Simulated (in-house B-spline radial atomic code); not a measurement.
Binding energies in Sg V (Sg4+)

NIST's tabulated ground configuration is [Rn] 5f14 6d2; each binding energy is the energy of the ion with one electron taken from that subshell, relaxed, less that of the parent. Method: Dirac-Hartree-Fock, average of configuration, Fermi nucleus of rms radius 5.96664 fm. Calculated with a radial B-spline atomic code at the basis-set limit. Energies include first-order Breit, QED and recoil terms.

| subshell | X-ray name | binding energy (eV) | -ε (eV) | relaxation (eV) |
| --- | --- | --- | --- | --- |
| 1s | K | 164786 | 166136.1 | 121.5 |
| 2s | L1 | 32868.3 | 33127.2 | 72.5 |
| 2p1/2 | L2 | 31836.2 | 32108.1 | 79.7 |
| 2p3/2 | L3 | 23967 | 24131.1 | 69.8 |
| 3s | M1 | 8777.8 | 8861.0 | 42.3 |
| 3p1/2 | M2 | 8301.4 | 8387.3 | 44.4 |
| 3p3/2 | M3 | 6409.4 | 6468.1 | 38.9 |
| 4p1/2 | N2 | 2269.1 | 2301.4 | 21.7 |
| 4p3/2 | N3 | 1738.3 | 1761.5 | 18.8 |
| 4f5/2 | N6 | 837.2 | 857.4 | 20.1 |
| 4f7/2 | N7 | 811.9 | 831.2 | 19.7 |
| 5s | O1 | 651.4 | 663.5 | 9.3 |
| 5p1/2 | O2 | 553.5 | 565.1 | 9.0 |
| 5p3/2 | O3 | 411.4 | 419.5 | 7.2 |
| 6s | P1 | 143.3 | 145.9 | 2.0 |
| 6p1/2 | P2 | 108.9 | 111.1 | 1.8 |
| 6p3/2 | P3 | 81.75 | 82.92 | 1.05 |
| 5f5/2 | - | 79.75 | 83.83 | 4.26 |
| 5f7/2 | - | 76.13 | 79.91 | 4.03 |
| 6d | - | 44.79 | 45.17 | 0.38 |

Relaxation = -ε minus the binding energy without Breit, QED and recoil terms.

Emission lines follow as differences of binding energies, with λ = 12398.42 eV·Å / E:

```csv
line,holes,energy (eV),wavelength (Å)
K-L3,1s → 2p3/2,140818.8,0.088045
K-L2,1s → 2p1/2,132949.6,0.093257
K-M3,1s → 3p3/2,158376.4,0.078285
L1-M3,2s → 3p3/2,26458.9,0.46859
L3-M1,2p3/2 → 3s,15189.2,0.81627
```

Q: What screening constant σ does Moseley's law, E = (3/4)·13.6057 eV·(Z - σ)², need for K-L3?

A: σ = -11.47.

Moseley's non-relativistic formula needs a falling, then negative, screening constant for heavy elements, because relativity binds the 1s electron more strongly than the formula allows.

Q: What does it cost to remove both a 5f7/2 and a 5f5/2 electron?

A: 176.86 eV, which is 20.97 eV more than the two single binding energies together.

Q: What does it cost to remove both a 3p3/2 and a 5f7/2 electron?

A: 6509.1 eV, which is 23.57 eV more than the two single binding energies together.

Q: What does it cost to remove both a 4f5/2 and a 6p1/2 electron?

A: 965.13 eV, which is 19.03 eV more than the two single binding energies together.

Run times: 39 timed runs behind this needed 1 to 1.7 s of wall time each (median 1.1 s), on one thread (processor not recorded).
